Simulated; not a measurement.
Reaction (substitution at a C–N bond): `CN[Si](O)(F)Cl` + `[OH][Ge][F]` → `C[O][Ge][F]` + `N[Si](O)(F)Cl`

Isolated molecules relaxed with PBE0-D4/def2-TZVP; ΔE leaves out vibrations. CCSD(T)/CBS is the MP2 limit (def2-TZVPP, def2-QZVPP) plus CCSD(T) − MP2 in def2-TZVPP, frozen cores. Functionals use def2-TZVPP. For Ge outer-core shells are correlated without core-valence functions, which leaves a few kJ/mol of doubt a bond. Scalar relativity is left out up to krypton. Each species was taken in one conformer, which may not be the lowest.

`CN[Si](O)(F)Cl`:

```xyz
11

C    -0.121    1.142    1.035
N    -0.695   -0.007    0.360
Si    0.004   -0.761   -0.977
O     1.508   -1.290   -0.674
F    -0.982   -1.943   -1.364
Cl    0.214    0.411   -2.629
H     0.965    1.123    0.930
H    -0.475    2.096    0.628
H    -0.346    1.117    2.104
H    -1.695   -0.084    0.459
H     1.623   -1.805    0.128
```

`[OH][Ge][F]`:

```xyz
4

O    -0.942   -0.287   -0.418
Ge   -0.156    0.089    1.124
F     1.452    0.423    0.472
H    -0.354   -0.225   -1.179
```

`C[O][Ge][F]`:

Cartesian coordinates in Å:
```
C -0.361 0.555 -0.487
O 0.191 -0.734 -0.658
Ge 0.936 -1.781 0.551
F 0.769 -0.734 1.966
H -0.302 0.894 0.550
H 0.176 1.262 -1.125
H -1.409 0.538 -0.798
```

`N[Si](O)(F)Cl`:

```xyz
8

N     1.191   -0.233   -0.013
Si   -0.495   -0.203   -0.017
O    -1.073    1.228   -0.516
F    -1.180   -1.238   -1.001
Cl   -1.096   -0.704    1.865
H     1.692   -0.879    0.574
H     1.716    0.022   -0.834
H    -0.756    2.008   -0.058
```

Task: Is it downhill or uphill in electronic energy at CCSD(T)/CBS, and by how much? (An estimate is asked.)

Result: Computed: Uphill: ΔE = +14.4 kJ/mol.

Task: What do these levels give: r2SCAN-D4, B2PLYP, PBE, SCS-MP2/def2-TZVPP, HF/def2-QZVPP, CCSD/CBS(def2)? (An estimate is asked.)

Result: The calculation gave: r2SCAN-D4 11.6, B2PLYP 11.4, PBE 12.3, SCS-MP2/def2-TZVPP 14.8, HF/def2-QZVPP 9.4, CCSD/CBS(def2) 14.7 kJ/mol.

Largest T1 diagnostic among the species: 0.015.

In def2-TZVPP, CCSD(T) changes the Hartree–Fock value by +4.8 kJ/mol (the triples alone add −0.3 kJ/mol) and MP2 changes it by +6.9 kJ/mol.

Wall-clock times of runs on species here (4 to 11 atoms): PBE0-D4/def2-TZVPP single point (4 runs), 0.65 to 3.8 s each; r2SCAN-D4/def2-TZVPP single point (4 runs), 1.1 to 5.5 s each; MP2/def2-QZVPP single point (4 runs), 3.6 to 23 s each; PBE0-D4/def2-TZVP relaxation (4 runs), 7 to 59 s each; PBE0-D4/def2-TZVP vibrational analysis (3 runs), 16 s to 2 min each; CCSD(T)/def2-TZVPP single point (4 runs), 5 s to 4.9 min each. They ran on 2 to 4 threads of AMD EPYC 7R43 or Arm Neoverse V2 (where recorded). Some hosts were shared, so the times are rough. The program was a development build.
